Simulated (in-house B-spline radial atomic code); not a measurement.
Ionisation energies with and without relativity, with size and susceptibility from the Dirac run. Dirac energy differences include first-order Breit, QED and recoil terms. NIST's values go from ground level to ground level; the uncertainty of those that are theory runs from under 0.1 % in few-electron ions to several per cent in heavy many-electron ones. Computed with an all-electron radial atomic-structure program (B-spline basis): non-relativistic Hartree-Fock and Dirac-Hartree-Fock, averages of the configuration (point nuclei without relativity, finite nuclei with it).

For ions that NIST doesn't list, the configuration is carried over from the isoelectronic series.

Some pairs differ by more than the removed electron.

| ion | configuration | configuration after | ionisation non-relativistic (eV) | ionisation Dirac Breit and QED (eV) | tabulated value (eV) | radius at density 0.001 (bohr) | diamagnetic susceptibility (10⁻⁶ cm³/mol) |
| --- | --- | --- | --- | --- | --- | --- | --- |
| B+ | [He] 2s2 | [He] 2s1 | 23.445 | 23.449 | 25.15483 | 3.351 | -6.282 |
| Fe+ | [Ar] 3d6 4s1 | [Ar] 3d6 | ? | ? | ? | ? | ? |
| Sr+ | [Kr] 5s1 | [Ar] 3d10 4s2 4p6 | 10.288 | 10.438 | 11.03028 | 4.523 | -35.65 |
| Pd+ | [Kr] 4d9 | [Kr] 4d8 | 19.025 | 18.647 | 19.43 | 3.589 | -27.908 |
| Ac+ | [Rn] 7s2 | [Rn] 7s1 | ? | ? | ? | ? | ? |
| Am+ | [Rn] 5f7 7s1 | [Rn] 5f7 | 9.299 | 10.800 | 11.7 | 4.586 | -58.606 |
| Cm+ | [Rn] 5f7 7s2 | [Rn] 5f8 | - | 10.530 | 12.4 | 4.918 | -63.96 |
| Fl+ | [Rn] 5f14 6d10 7s2 7p1 | [Rn] 5f14 6d10 7s2 | 12.159 | 12.978 | - | 4.28 | -59.21 |

Q: Fill in the row of Fe+.

A: ionisation non-relativistic (eV): 14.744; ionisation Dirac Breit and QED (eV): 14.904; tabulated value (eV): 16.19921; radius at density 0.001 (bohr): 3.912; diamagnetic susceptibility (10⁻⁶ cm³/mol): -20.255.

Q: Fill in the row of Ac+.

A: ionisation non-relativistic (eV): 9.565; ionisation Dirac Breit and QED (eV): 10.542; tabulated value (eV): 11.75; radius at density 0.001 (bohr): 5.243; diamagnetic susceptibility (10⁻⁶ cm³/mol): -72.046.

Run times: 31 timed runs behind this needed 0.02 to 2.5 s of wall time each (median 0.35 s), on one thread (processor not recorded).
